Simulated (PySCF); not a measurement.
Computed properties of B(Me)2(OH)(NH3) (C2H10BNO), SMILES CB(C)O.N (of its parts, which are bonded in the computed structure), neutral, multiplicity 1

B(Me)2(OH)(NH3) (C2H10BNO), SMILES CB(O)C.N (of its parts, which are bonded in the computed structure), neutral, multiplicity 1. Geometry: PBE0-D3(BJ)/def2-SVP. The structure was generated by enumeration; whether it is a known compound was not checked. One conformer was computed; it need not be the lowest. All values are computed for the isolated molecule unless a solvent is named; none is compared with measurement here.

**Structure.** All 39 harmonic modes at PBE0-D3(BJ)/def2-SVP (PySCF) are real, so it is a minimum.

**Vibrations.** The strongest infrared lines (harmonic, unscaled, degenerate partners summed) lie at 1192 cm⁻¹ (187 km/mol, B 50 %, H 35 %, O 11 %), 1242 cm⁻¹ (178 km/mol, H 83 %, N 17 %), 952 cm⁻¹ (142 km/mol, H 60 %, B 19 %, C 14 %). The softest mode is at 161 cm⁻¹ and the zero-point energy is 82.9 kcal/mol.

**Electronic structure.** r2SCAN/def2-TZVP (PySCF) places the frontier levels at -5.97 and 0.06 eV, a gap of 6.03 eV, and gives a dipole moment of 4.50 D and a mean polarisability of 57.0 bohr³. PBE/def2-TZVP (PySCF) at the same geometry gives -5.67 and -0.67 eV, so its gap is 1.03 eV narrower. An orbital gap is neither the optical nor the fundamental gap.

**Excitations.** TDA-B3LYP/def2-SVPD (PySCF) has S1 at 5.61 eV (221 nm, f = 0.036, weak); the most intense of the 10 singlets computed lies at 6.01 eV (f = 0.04). T1 (TDA) is at 5.50 eV, 0.11 eV under S1. TDA-PBE/def2-SVPD (PySCF) puts S1 at 4.84 eV. No vertical singlet excitation falls in the visible range (under 3.1 eV).

**NMR.** GIAO shifts at PBE0/pcSseg-1 (PySCF) (non-relativistic, atoms alike by connectivity averaged): ¹³C at 10.4 ppm against TMS; ¹H from 0.0 to 2.2 ppm against TMS; ¹¹B at -11.8 ppm against BF3.
